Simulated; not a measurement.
Program: an electronic-structure code.

Input:

```yaml
accuracy: low
crystal:
  lattice:
    - [7.67918, 0.0, 0.0]
    - [3.83959, 6.650365, 0.0]
    - [0.0, 0.0, 18.418765]
  atoms:
    - { symbol: H, position: [0.1666667, 0.1666667, 0.0542925] }
    - { symbol: H, position: [0.6666667, 0.1666667, 0.0542925] }
    - { symbol: H, position: [0.1666667, 0.6666667, 0.0542925] }
    - { symbol: H, position: [0.6666667, 0.6666667, 0.0542925] }
    - { symbol: Si, position: [0.1666667, 0.1666667, 0.1357311] }
    - { symbol: Si, position: [0.6666667, 0.1666667, 0.1357311] }
    - { symbol: Si, position: [0.1666667, 0.6666667, 0.1357311] }
    - { symbol: Si, position: [0.6666667, 0.6666667, 0.1357311] }
    - { symbol: Si, position: [-0.16856702, 0.32480271, 0.17153075] }
    - { symbol: Si, position: [0.32415845, 0.33857014, 0.1819878] }
    - { symbol: Si, position: [-0.16516271, 0.8314802, 0.17482518] }
    - { symbol: Si, position: [0.32475918, 0.84475018, 0.18225521] }
    - { symbol: Si, position: [-0.14934448, 0.32278886, 0.28978739] }
    - { symbol: Si, position: [0.35715481, 0.28702317, 0.31287211] }
    - { symbol: Si, position: [-0.19478694, 0.82115847, 0.30393259] }
    - { symbol: Si, position: [0.33101668, 0.83813524, 0.30663889] }
    - { symbol: Si, position: [-0.00194201, 0.00182882, 0.33903373] }
    - { symbol: Si, position: [0.50795829, -0.03093409, 0.37211632] }
    - { symbol: Si, position: [-0.01301848, 0.49118994, 0.34545601] }
    - { symbol: Si, position: [0.51471933, 0.48642613, 0.33787015] }
    - { symbol: Si, position: [0.75191314, 0.47791204, 0.42453959] }
    - { symbol: Cl, position: [0.7617674, 0.51809745, 0.53750666] }
    - { symbol: Cl, position: [0.92733436, 0.11012416, 0.45671249] }
basis:
  ecutwfc: 420.0
kpoints:
  mp_grid: { grid: [2, 2, 1] }
hamiltonian:
  xc: pbesol
  pseudopotentials: { kind: paw, paw: { folder: soft_1 } }
scf:
  occupations: { method: fermi_dirac, width: 0.05 }
  lower_state_search: "off"
  max_iter: 70
md:
  timestep: 0.5
  n_steps: 25
  ensemble: NVE
  temperature: 1000.0
  initial_velocities: maxwell_boltzmann
  seed: 838026
  constraints: [{ sites: [0, 1, 2, 3, 4, 5, 6, 7] }]
```

Launched with:

```bash
$ dft run input.yaml --threads 1 --pin off --max-ram 3072MiB --backend cpu --events-out ev --progress --plain --runs-dir out
```

Task: Does this input run?

Result: The input was rejected before any iteration.

```
Error: YAML parse error: error: line 45 column 13: unknown variant `NVE`, expected one of nve, nve_milne, nvt_langevin, nvt_nose_hoover, npt_langevin
  --> <input>:45:13
   |
43 |   timestep: 0.5
44 |   n_steps: 25
45 |   ensemble: NVE
   |             ^ unknown variant `NVE`, expected one of nve, nve_milne, nvt_langevin, nvt_nose_hoover, npt_langevin
46 |   temperature: 1000.0
47 |   initial_velocities: maxwell_boltzmann
```

The PBEsol dynamics run behind this (23 atoms in its input) lasted 0.02 s of wall time on one thread of Arm Neoverse V1. The host was shared, and the program was a development build.
